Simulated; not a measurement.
# Ligand exchange: C3H7Cl + C3H9BS → C3H8S + C3H8BCl

Species: C3H7Cl `CCCCl`, singlet; C3H9BS `CC(C)BS`, singlet; C3H8S `CCCS`, singlet; C3H8BCl `CC(C)BCl`, singlet. The partners trade Cl for SH: C–Cl and B–SH bonds give way to C–SH and B–Cl.

Shapes, held fixed at every level: PBE0-D4/def2-TZVP. Flexible molecules stand in one conformer, not always the lowest. Programs: an electronic-structure code. Electronic energies: no zero-point or thermal term.

```csv
level,kind,ΔE (kJ/mol),less CCSD(T)/CBS estimate,core time (sum over the molecules)
PBE-D4/def2-TZVPP,GGA,-6.6,+4.9,46 s
r2SCAN-D4/def2-TZVPP,meta-GGA,-8.8,+2.7,86 s
B3LYP-D4/def2-TZVPP,global hybrid,-9.5,+2.0,84 s
wB97M-V/def2-TZVPP,range-separated hybrid,-13.0,-1.5,3.2 min
B2PLYP/def2-TZVPP,double hybrid,-9.8,+1.7,97 s
CCSD(T)/def2-TZVPP,coupled cluster or CI,-11.0,+0.5,46 min
CCSD/def2-TZVPP,coupled cluster or CI,-12.2,-0.7,–
CCSD(T)/CBS estimate,coupled cluster or CI,-11.5,0.0,53 min
```

The highest level, CCSD(T)/CBS estimate, gives ΔE = -11.5 kJ/mol; the levels span -13.0 to -6.6. The column of differences is taken from that level and isn't an error. No measured value is set beside it here. The CBS estimate extrapolates MP2 from def2-TZVPP and def2-QZVPP and adds CCSD(T) − MP2 in the triple-zeta set, cores frozen. Core time is wall time times threads, on shared x86 and Arm servers, and rough.

Timing: 28 of the runs behind this (inputs of 11 to 14 atoms) needed 2 s to 7.6 min of wall time each (median 7.3 s), on 1 to 4 threads of various Arm Neoverse and Intel Xeon processors. The hosts were shared, so the times are rough. The program was a development build.
